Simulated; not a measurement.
Consider the formal exchange of groups at the Al–C bond: `F[CH2][Al]1[CH2][CH2]1` + `CCCI` → `I[CH2][Al]1[CH2][CH2]1` + `CCCF`.

Gas-phase electronic energies from the program, PBE0-D4/def2-TZVP geometries. CCSD(T)/CBS adds triple-zeta CCSD(T) − MP2 to the extrapolated MP2 energy (def2 sets, frozen cores). DFT in def2-TZVPP. Elements past krypton have def2 core potentials. For I outer-core shells are correlated without core-valence functions, which leaves a few kJ/mol of doubt a bond. One conformer a species, not always the lowest. Close contacts that the SMILES don't draw, and that count in the energies: Al···F 2.09 Å in `F[CH2][Al]1[CH2][CH2]1`; Al···I 2.87 Å in `I[CH2][Al]1[CH2][CH2]1`.

```tsv
species	ωB97X-V energy (Eh)
`F[CH2][Al]1[CH2][CH2]1`	-460.10948
`CCCI`	-416.24571
`I[CH2][Al]1[CH2][CH2]1`	-657.97760
`CCCF`	-218.39694
```

(1) Work out ΔE.

Largest T1 diagnostic among the species: 0.012.

Answers

(1) ΔE = (-657.97760) + (-218.39694) − (-460.10948) − (-416.24571) = -0.01935 Eh = -50.8 kJ/mol. CCSD(T)/CBS gives -55.5 kJ/mol.

In def2-TZVPP, CCSD(T) changes the Hartree–Fock value by +5.6 kJ/mol (the triples alone add −0.0 kJ/mol) and MP2 changes it by +5.5 kJ/mol. From PBE to PBE0 (25 % exact exchange), in def2-TZVPP and without D4, ΔE moves by −4.9 kJ/mol.

Wall times of runs on species here (11 atoms): PBE0-D4/def2-TZVPP single point (4 runs), 1.7 to 3.4 s each; CCSD(T)/def2-TZVPP single point (4 runs), 36 s to 4.4 min each. They ran on 4 threads of various Arm Neoverse and Intel Xeon processors. The hosts were shared, and the program was a development build.
